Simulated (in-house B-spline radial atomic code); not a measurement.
Checks on a self-consistent run for Th7+, [Kr] (4d3/2)4 (4d5/2)5 4f14 5s2 5p6 5d10 6s2 (6p1/2)2 (6p3/2)1 9s1. Level of theory: Dirac-Hartree-Fock, average of the jj configuration, Fermi nucleus of rms radius 5.7848 fm; calculated with a B-spline radial code for spherical atoms.

```
orbital  q       ε (Eh)     <1/r>         <r²>  small-component weight
  1s1/2  2  -4063.09659   117.798  0.000278627                 0.12093
  2s1/2  2   -763.20760   29.6567   0.00411677                0.028402
  2p1/2  2   -734.58597   29.5695   0.00285696                0.028498
  2p3/2  4   -608.22564   22.2053   0.00402122                0.024323
  3s1/2  2   -197.60741   10.8306    0.0265587               0.0097392
  3p1/2  2   -184.65530   10.7268    0.0239651                 0.00968
  3p3/2  4   -155.37453   8.79147     0.030072               0.0084713
  3d3/2  4   -134.84661    8.6742    0.0227015               0.0083262
  3d5/2  6   -128.83963   8.26684       0.0244                0.008003
  4s1/2  2    -54.40321   4.63575     0.123323               0.0034942
  4p1/2  2    -48.61627    4.5262     0.123464               0.0033966
  4p3/2  4    -40.80074   3.88118     0.150203               0.0029631
  4d3/2  4    -31.54821    3.6982     0.150266               0.0027526
  4d5/2  5    -30.08637    3.5464     0.161223               0.0026236
  4f5/2  6    -17.76046   3.27656     0.154078               0.0022816
  4f7/2  8    -17.31194   3.22528     0.158452               0.0022366
  5s1/2  2    -15.29490   2.03726     0.536444               0.0010862
  5p1/2  2    -12.96079   1.93433     0.582732               0.0010055
  5p3/2  4    -11.11379   1.69948     0.706417              0.00085916
  5d3/2  4     -7.52217   1.49642     0.881953              0.00069285
  5d5/2  6     -7.21817   1.46404       0.9274               0.0006839
  6s1/2  2     -5.07618  0.932636      2.27388              0.00031716
  6p1/2  2     -4.30864  0.858065      2.63969              0.00027582
  6p3/2  1     -3.91130  0.775356      3.11986              0.00023973
  9s1/2  1     -0.95202  0.211826       44.873              3.7061e-05
```

Electron-electron repulsion V_ee = 9131.1361 hartree.

What total energy follows from the eigenvalues?

The eigenvalues count the repulsion twice, so E = Σqε - V_ee = -17342.053 - 9131.136 = -26473.189 hartree; the run printed -26473.189.

Does the Dirac virial theorem hold?

For a point nucleus E = -2c²Σq·w, with w the small-component weight. Here Σq·w = 0.7043 and c = 137.0360, so the ratio E/(-2c²Σq·w) is 1.000806; the finite nucleus accounts for the departure from 1.

What diamagnetic shielding (Lamb formula) and susceptibility (Langevin formula) do the radii give?

σ = (α²/3)Σq<1/r> = 751.362/(3·137.036²) = 13337 ppm, and χ = -0.79199×10⁻⁶·Σq<r²> = -61.11×10⁻⁶ cm³/mol with Σq<r²> = 77.159 bohr². Both are non-relativistic formulas without the paramagnetism of open shells; for so heavy an element the full relativistic shielding is larger by tens of per cent and can be twice as large.

The run behind this took 1.8 s of wall time on one thread (processor not recorded).
